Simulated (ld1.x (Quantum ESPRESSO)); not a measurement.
## Th (Z = 90), TM: configuration errors across variants

* Element: thorium (Th)
* Generator: ld1.x (Quantum ESPRESSO) 7.5
* Type: norm-conserving Troullier–Martins (Kleinman–Bylander form)
* Functional: BLYP
* Relativity: scalar-relativistic
* Frozen core: [Rn]
* Valence charge: 4
* Reference configuration: 5f0 6d2 7s2 7p0
* Partial waves: 7p (bound, empty): rc 4.20 bohr; 6d (bound): rc 3.10 bohr; 5f (bound, empty): rc 1.35 bohr; 7s (bound): rc 3.20 bohr
* Local potential: the s channel
* Core correction: Bessel-smoothed model core inside 0.90 bohr

All-electron excitation energies from the reference (eV): (1) 5f0 6d2 7s1 7p0 6.768; (2) 5f0 6d2 7s0 7p0 18.961; (3) 5f0 6d1 7s0 7p0 37.685; (4) 5f0 6d3 7s0 7p0 7.793; (5) 5f0 6d2.5 7s1.5 7p0 0.706; (6) 5f0 6d2 7s1 7p1 3.239; (7) 5f0 6d3 7s1 7p0 1.460.

A true bound ghost makes a file unfit for plane-wave use even where its test errors are small: the radial tests pick states by their node count and pass the ghost by.

Errors AE − PS in meV (a dash: test not solved or not reliable):

| change | (1) | (2) | (3) | (4) | (5) | (6) | (7) | bound ghosts |
| --- | --- | --- | --- | --- | --- | --- | --- | --- |
| base | -7.4 | -48 | -239 | -49 | -8.6 | -6.2 | -29 | none |
| all radii but the core radius scaled by about 0.79 (s 2.54, p 3.34, d 2.46, f 1.08 bohr) | +5.3 | -94 | -343 | -58 | -7.6 | -1.2 | -26 | p, s (extra level of the local part) |
| all radii but the core radius scaled by about 0.87 (s 2.78, p 3.64, d 2.68, f 1.16 bohr) | -4.4 | -51 | -276 | -30 | -5.6 | -3.9 | -19 | none |
| all radii but the core radius scaled by about 0.97 (s 3.10, p 4.08, d 3.00, f 1.30 bohr) | -6.7 | -47 | -247 | -43 | -7.7 | -5.8 | -26 | none |
| all radii but the core radius scaled by about 1.10 (s 3.52, p 4.60, d 3.40, f 1.48 bohr) | -7.8 | -48 | -232 | -55 | -9.4 | -7.1 | -32 | none |
| all radii but the core radius scaled by about 1.26 (s 4.04, p 5.32, d 3.92, f 1.70 bohr) | -7.5 | -52 | -251 | -47 | -8.1 | -6.7 | -28 | none |
| all radii but the core radius scaled by about 1.35 (s 4.32, p 5.68, d 4.18, f 1.82 bohr) | -7.5 | -63 | -291 | -35 | -5.9 | -7.3 | -20 | none |

(1) Give the same row for: all radii but the core radius scaled by about 1.17 (s 3.76, p 4.94, d 3.64, f 1.58 bohr).

Answers

(1) -7.8, -48, -234, -54, -9.3, -7.1, -32; bound ghosts: none.

Time and hardware: 8 timed runs behind this took 2.2 to 2.3 s of wall time each (median 2.3 s), on one thread (processor not recorded).
